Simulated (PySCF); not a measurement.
A PySCF script (with the pyscf-properties extension) for the NMR shieldings of `[SiH3][SiH]([C@H]1C[C@@H](F)[GeH2]1)[SiH3]`, C3H13FGeSi3, on a GFN2-xTB geometry:

```python
import basis_set_exchange as bse
import numpy as np
from pyscf import gto, dft
from pyscf.prop import nmr

atoms = """
F    -3.889396   -0.161269    0.575562
C    -2.860542   -0.016960   -0.332756
C    -1.629141   -0.865350    0.008196
C    -0.482313    0.077187   -0.407608
Si    1.112470   -0.042404    0.638597
Si    1.864032   -2.243820    0.596189
Si    2.526595    1.657774   -0.079026
Ge   -1.726694    1.638004   -0.256755
H    -3.281794   -0.259403   -1.312330
H    -1.617194   -1.023034    1.088188
H    -1.604703   -1.842571   -0.476533
H    -0.251638   -0.077104   -1.465773
H     0.638227    0.270444    2.010254
H     2.252092   -2.658709   -0.756575
H     0.886324   -3.231944    1.061349
H     3.050650   -2.398239    1.440730
H     3.916724    1.349063    0.264420
H     2.485361    1.845135   -1.533395
H     2.229178    2.968799    0.505120
H    -1.770196    2.335948    1.078193
H    -1.856960    2.695397   -1.337111
"""
names = dict.fromkeys(["F", "C", "Si", "Ge", "H"], "pcSseg-1")
basis = {el: gto.basis.parse(bse.get_basis(n, elements=[el], fmt="nwchem")) for el, n in names.items()}
mol = gto.M(atom=atoms, basis=basis, charge=0, verbose=0)
mf = dft.RKS(mol, xc="PBE0")
mf.grids.level = 2
mf.grids.alignment = dft.numint.BLKSIZE   # the property module wants whole blocks of grid points
mf.conv_tol = 1e-9
mf.kernel()

calc = nmr.RKS(mf)   # GIAO
C = mf.mo_coeff
Co = C[:, mf.mo_occ > 0]
resp = mf.gen_response(singlet=True, hermi=2)
def vind(x):   # induced exchange potential for any number of trial vectors
    d = np.einsum("pi,xij,qj->xpq", C, 2 * x.reshape(-1, C.shape[1], Co.shape[1]), Co, optimize=True)
    return np.einsum("xpq,pi,qj->xij", resp(d - d.transpose(0, 2, 1)), C, Co, optimize=True).ravel()
mo1, _ = nmr.rhf.solve_mo1(calc, with_cphf=vind)
sigma = calc.kernel(mo1)
for i, s in enumerate(sigma):   # ppm
    w = np.linalg.eigvalsh((s + s.T) / 2)
    print("%2d %-2s iso %8.1f  s11 %8.1f  s22 %8.1f  s33 %8.1f" % (i, mol.atom_pure_symbol(i), w.mean(), *w))
```

Question: Give the expected output.

Answer: 
```
 0 F  iso    370.2  s11    292.9  s22    376.7  s33    440.9
 1 C  iso     91.2  s11     46.1  s22     77.9  s33    149.6
 2 C  iso    142.6  s11    116.4  s22    142.0  s33    169.4
 3 C  iso    181.4  s11    163.1  s22    180.1  s33    201.0
 4 Si iso    419.2  s11    383.4  s22    395.8  s33    478.5
 5 Si iso    466.0  s11    454.0  s22    460.9  s33    483.3
 6 Si iso    466.0  s11    445.9  s22    467.1  s33    485.1
 7 Ge iso   1417.7  s11   1336.1  s22   1362.4  s33   1554.7
 8 H  iso     26.1  s11     22.7  s22     27.4  s33     28.2
 9 H  iso     29.1  s11     25.3  s22     29.7  s33     32.3
10 H  iso     28.7  s11     23.3  s22     28.2  s33     34.7
11 H  iso     30.8  s11     26.8  s22     29.8  s33     35.9
12 H  iso     27.5  s11     24.2  s22     26.8  s33     31.3
13 H  iso     28.3  s11     25.0  s22     26.2  s33     33.8
14 H  iso     28.0  s11     24.0  s22     27.0  s33     33.0
15 H  iso     28.3  s11     24.5  s22     25.7  s33     34.6
16 H  iso     28.3  s11     24.3  s22     26.0  s33     34.6
17 H  iso     28.4  s11     24.8  s22     26.9  s33     33.5
18 H  iso     28.2  s11     24.4  s22     26.6  s33     33.6
19 H  iso     27.0  s11     21.4  s22     22.9  s33     36.5
20 H  iso     26.5  s11     20.2  s22     21.3  s33     38.0
```

These numbers come from an equivalent density-fitted implementation of the same equations, which agrees with the script to about 0.01 ppm for H and up to a few tenths of a ppm for heavy atoms, so last digits may differ.

Relativistic effects, spin–orbit coupling among them, are left out; they matter for Ge and for the light atoms bonded to it.

Size and cost of the density-fitted run: 246 basis functions, 3 min wall time on 1 thread of an Intel Xeon, shared host; peak memory 1.1 GiB.
